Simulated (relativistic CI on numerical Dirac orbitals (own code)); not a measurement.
Inner-shell lines of Zr⁹⁺

These numbers are calculated, not measured: Dirac-Coulomb-Breit CI, KLI orbitals optimised for each configuration, QED by a radiative potential, valence Slater integrals scaled by 0.85 (own radial code, finite nucleus).

Configuration list (outside the closed core [Ne] 3s2 3d10): 3p⁶4s²4p, 3p⁵4s²4p4d, 3p⁵4s²4p5s, 3p⁵4s²4p5d, 3p⁶4s4p², 3p⁵4s4p²5s. Levels of other configurations are missing.

The table holds the strongest lines. The upper levels have an inner-shell vacancy. Auger decay, open to those above the ionisation limit, is not computed, and radiative decays to configurations outside the model are missing too. Absolute energies can be off by a few tenths of a per cent, so close lines can change order. LS names give the leading component, which can be well under half, for lower levels too. Brackets number the levels in order of energy.

| E (eV) | Upper | Lower | A (s⁻¹) | gA (s⁻¹) |
| --- | --- | --- | --- | --- |
| 365.65 | 3p⁵4s²4p4d ²D3/2 [18] | 3p⁶4s²4p ²P°1/2 [1] | 1.95e+11 | 7.79e+11 |
| 365.72 | 3p⁵4s²4p4d ²D5/2 [27] | 3p⁶4s²4p ²P°3/2 [2] | 1.19e+11 | 7.16e+11 |
| 366.46 | 3p⁵4s²4p4d ²D5/2 [31] | 3p⁶4s²4p ²P°3/2 [2] | 2.21e+11 | 1.32e+12 |
| 366.78 | 3p⁵4s²4p4d ²P1/2 [22] | 3p⁶4s²4p ²P°1/2 [1] | 2.92e+11 | 5.84e+11 |
| 367.03 | 3p⁵4s²4p4d ⁴P5/2 [34] | 3p⁶4s²4p ²P°3/2 [2] | 8.88e+10 | 5.33e+11 |
| 367.11 | 3p⁵4s²4p4d ²D3/2 [23] | 3p⁶4s²4p ²P°1/2 [1] | 2.79e+11 | 1.12e+12 |
| 367.35 | 3p⁵4s²4p4d ⁴D5/2 [35] | 3p⁶4s²4p ²P°3/2 [2] | 6.57e+10 | 3.94e+11 |
| 368.83 | 3p⁵4s²4p4d ⁴P3/2 [42] | 3p⁶4s²4p ²P°3/2 [2] | 2.88e+11 | 1.15e+12 |
| 368.90 | 3p⁵4s²4p4d ²P1/2 [30] | 3p⁶4s²4p ²P°1/2 [1] | 3.63e+11 | 7.25e+11 |
| 369.01 | 3p⁵4s²4p4d ⁴P1/2 [43] | 3p⁶4s²4p ²P°3/2 [2] | 3.81e+11 | 7.63e+11 |
| 369.74 | 3p⁵4s²4p4d ²D3/2 [45] | 3p⁶4s²4p ²P°3/2 [2] | 2.07e+11 | 8.29e+11 |
| 371.91 | 3p⁵4s²4p4d ²S1/2 [46] | 3p⁶4s²4p ²P°3/2 [2] | 2.16e+11 | 4.32e+11 |
| 374.07 | 3p⁵4s²4p4d ²F5/2 [52] | 3p⁶4s²4p ²P°3/2 [2] | 9.93e+10 | 5.96e+11 |
| 375.83 | 3p⁵4s²4p4d ²D3/2 [50] | 3p⁶4s²4p ²P°1/2 [1] | 1.93e+11 | 7.71e+11 |
| 379.46 | 3p⁵4s²4p4d ²F5/2 [60] | 3p⁶4s²4p ²P°3/2 [2] | 1.29e+11 | 7.74e+11 |
| 380.28 | 3p⁵4s²4p4d ²D3/2 [56] | 3p⁶4s²4p ²P°1/2 [1] | 1.85e+11 | 7.41e+11 |
| 382.27 | 3p⁵4s²4p4d ⁴P1/2 [69] | 3p⁶4s²4p ²P°3/2 [2] | 3.08e+11 | 6.15e+11 |
| 382.70 | 3p⁵4s²4p4d ²D3/2 [70] | 3p⁶4s²4p ²P°3/2 [2] | 1.71e+11 | 6.83e+11 |
| 382.76 | 3p⁵4s²4p4d ⁴D1/2 [61] | 3p⁶4s²4p ²P°1/2 [1] | 2.86e+11 | 5.72e+11 |
| 387.54 | 3p⁵4s²4p4d ²D5/2 [75] | 3p⁶4s²4p ²P°3/2 [2] | 8.94e+10 | 5.36e+11 |
| 398.08 | 3p⁵4s²4p5s ²D5/2 [83] | 3p⁶4s²4p ²P°3/2 [2] | 8.71e+10 | 5.22e+11 |
| 398.67 | 3p⁵4s4p²5s ⁴D°5/2 [98] | 3p⁶4s4p² ⁴P3/2 [4] | 7.79e+10 | 4.68e+11 |
| 398.81 | 3p⁵4s4p²5s ²F°5/2 [130] | 3p⁶4s4p² ²D3/2 [6] | 6.32e+10 | 3.79e+11 |
| 399.97 | 3p⁵4s4p²5s ⁴D°7/2 [108] | 3p⁶4s4p² ⁴P5/2 [5] | 5.63e+10 | 4.50e+11 |
| 425.01 | 3p⁵4s²4p5d ²D5/2 [145] | 3p⁶4s²4p ²P°3/2 [2] | 7.42e+10 | 4.45e+11 |
| 425.03 | 3p⁵4s²4p5d ²P1/2 [125] | 3p⁶4s²4p ²P°1/2 [1] | 3.30e+11 | 6.60e+11 |
| 425.08 | 3p⁵4s²4p5d ²D3/2 [126] | 3p⁶4s²4p ²P°1/2 [1] | 2.31e+11 | 9.25e+11 |
| 425.14 | 3p⁵4s²4p5d ²P3/2 [149] | 3p⁶4s²4p ²P°3/2 [2] | 1.62e+11 | 6.47e+11 |
| 425.24 | 3p⁵4s²4p5d ²D5/2 [150] | 3p⁶4s²4p ²P°3/2 [2] | 1.66e+11 | 9.98e+11 |
| 425.29 | 3p⁵4s²4p5d ²D3/2 [151] | 3p⁶4s²4p ²P°3/2 [2] | 1.51e+11 | 6.05e+11 |
| 425.51 | 3p⁵4s²4p5d ²S1/2 [153] | 3p⁶4s²4p ²P°3/2 [2] | 2.76e+11 | 5.52e+11 |
| 426.77 | 3p⁵4s²4p5d ²D5/2 [165] | 3p⁶4s²4p ²P°3/2 [2] | 6.30e+10 | 3.78e+11 |
| 438.63 | 3p⁵4s²4p5d ²D3/2 [197] | 3p⁶4s²4p ²P°1/2 [1] | 9.11e+10 | 3.65e+11 |
| 438.84 | 3p⁵4s²4p5d ⁴P5/2 [207] | 3p⁶4s²4p ²P°3/2 [2] | 6.59e+10 | 3.95e+11 |
| 439.58 | 3p⁵4s²4p5d ²D5/2 [218] | 3p⁶4s²4p ²P°3/2 [2] | 1.01e+11 | 6.07e+11 |

Timing: the run behind this needed 0.38 s of wall time on one thread (processor not recorded).
